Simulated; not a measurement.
Ionisation ladder of ruthenium, from Ru I to Ru XXII. Each ion is in the ground configuration listed by NIST, and IE = E(next ion) - E(this ion). Method: scalar-relativistic Kohn-Sham, r2SCAN, spin-polarised, spherical densities, finite nucleus; open shells are filled with parallel spins first (spin-orbit coupling, left out, can overturn this in heavy ions); meta-GGA in the generalised Kohn-Sham scheme; Fermi nuclear charge, rms radius 4.4809 fm; computed with a radial shooting solver on a logarithmic mesh with Libxc functionals.

\begin{tabular}{lrrrrrrrr}
species & configuration & IE, Delta-SCF (eV) & -e(HOMO) (eV) & HOMO & <r> HOMO (bohr) & IE, NIST (eV) & kind & error (eV) \\ \hline
Ru I & [Kr] 4d7 5s1 & 7.703 & 3.457 & 4d down & 1.73 & 7.361 & exp. & +0.343 \\
Ru II & [Kr] 4d7 & 16.200 & 10.968 & 4d down & 1.67 & 16.8 & semi-emp. & -0.560 \\
Ru III & [Kr] 4d6 & 27.542 & 21.687 & 4d down & 1.54 & 28.470 & semi-emp. & -0.928 \\
Ru IV & [Kr] 4d5 & 46.450 & 39.362 & 4d up & 1.42 & 45 & theory & +1.450 \\
Ru V & [Kr] 4d4 & 61.291 & 53.719 & 4d up & 1.36 & 59 & theory & +2.291 \\
Ru VI & [Kr] 4d3 & 77.005 & 69.022 & 4d up & 1.30 & 76 & theory & +1.005 \\
Ru VII & [Kr] 4d2 & 93.462 & 85.132 & 4d up & 1.26 & 93 & theory & +0.462 \\
Ru VIII & [Kr] 4d1 & 110.51 & 101.92 & 4d up & 1.21 & 110 & theory & +0.5 \\
Ru IX & [Kr] & 180.26 & 170.20 & 4p & 1.03 & 178.41 & semi-emp. & +1.8 \\
Ru X & [Ar] 3d10 4s2 4p5 & 200.53 & 190.45 & 4p down & 1.01 & 198 & theory & +2.5 \\
Ru XI & [Ar] 3d10 4s2 4p4 & 220.53 & 210.66 & 4p down & 0.997 & 220 & theory & +0.6 \\
Ru XII & [Ar] 3d10 4s2 4p3 & 249.74 & 238.82 & 4p up & 0.977 & 245 & theory & +4.7 \\
Ru XIII & [Ar] 3d10 4s2 4p2 & 271.69 & 260.80 & 4p up & 0.962 & 271 & theory & +0.7 \\
Ru XIV & [Ar] 3d10 4s2 4p1 & 293.27 & 282.64 & 4p up & 0.948 & 295.9 & semi-emp. & -2.6 \\
Ru XV & [Ar] 3d10 4s2 & 350.54 & 340.77 & 4s & 0.895 & 348 & theory & +2.5 \\
Ru XVI & [Ar] 3d10 4s1 & 377.21 & 367.30 & 4s up & 0.883 & 376.3 & exp. & +1.0 \\
Ru XVII & [Ar] 3d10 & 673.91 & 646.68 & 3d & 0.373 & 670 & theory & +3.9 \\
Ru XVIII & [Ar] 3d9 & 729.58 & 701.71 & 3d down & 0.367 & 723 & theory & +6.6 \\
Ru XIX & [Ar] 3d8 & 786.48 & 758.03 & 3d down & 0.361 & 784 & theory & +2.5 \\
Ru XX & [Ar] 3d7 & 844.51 & 815.53 & 3d down & 0.355 & 845 & theory & -0.5 \\
Ru XXI & [Ar] 3d6 & 903.48 & 874.08 & 3d down & 0.350 & 905 & theory & -1.5 \\
Ru XXII & [Ar] 3d5 & 988.01 & 956.65 & 3d up & 0.341 & 981 & theory & +7.0 \\
\end{tabular}

Reference values: NIST Atomic Spectra Database (exp. = measured, semi-emp. = semi-empirical, theory = theoretical value adopted there). Errors are taken from the NIST values before rounding. The ionisation energy per charge of the ion left behind rises most, in proportion, at Ru XVII ([Ar] 3d10), from 23.576 to 39.642 eV. Against the entries that are not theoretical the mean signed error is -0.3 % and the largest +4.7 %. Open shells are spherical and high-spin; term and fine-structure splittings are not resolved.

Time and hardware: 23 timed runs behind this needed 0.11 to 0.19 s of wall time each (median 0.15 s), on one thread (processor not recorded).
